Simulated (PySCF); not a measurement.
In(H)(F)2(HOMe) (CH₅F₂InO), SMILES CO.[F][InH][F] (of its parts, which are bonded in the computed structure), neutral, multiplicity 1. Atoms are numbered in the order given.

```xyz
10

In    -0.6066     0.3275     0.0236
H     -2.2289     0.2341     0.4892
F      0.8451     1.2919     0.9416
F      0.0565     0.0711    -1.8501
C      1.8792    -1.6046     0.7540
O      0.6497    -1.5869     0.0085
H      2.5822    -2.3119     0.2894
H      1.6374    -1.9576     1.7649
H      2.3135    -0.5955     0.8177
H      0.8313    -1.3596    -0.9338
```

Coordinates come from a r2SCAN-D4/def2-SVP optimisation. The structure was generated by enumeration; whether it is a known compound was not checked. The def2 effective core potentials stand for the cores of In; spin–orbit coupling is left out.

Calculation: PBE/def2-TZVP (PySCF).

ESP charges are fitted to the potential on shells at 1.4 to 2.0 van der Waals radii. Atomic charges (e):

```
atom  Löwdin  ESP fit  Mulliken
----  ------  -------  --------
In1     0.32     0.93         ?
H2     -0.06    -0.15         ?
F3     -0.25    -0.45     -0.47
F4     -0.28    -0.48     -0.50
C5     -0.34    -0.11     -0.24
O6      0.06    -0.48     -0.39
H7      0.11     0.10      0.13
H8      0.12     0.13      0.13
H9      0.12     0.10      0.17
H10     0.20     0.42         ?
```

Some entries are withheld; supply them. (Estimate from the structure and the level; the computed values follow.)


- In1, Mulliken: 0.86
- H2, Mulliken: -0.05
- H10, Mulliken: 0.34
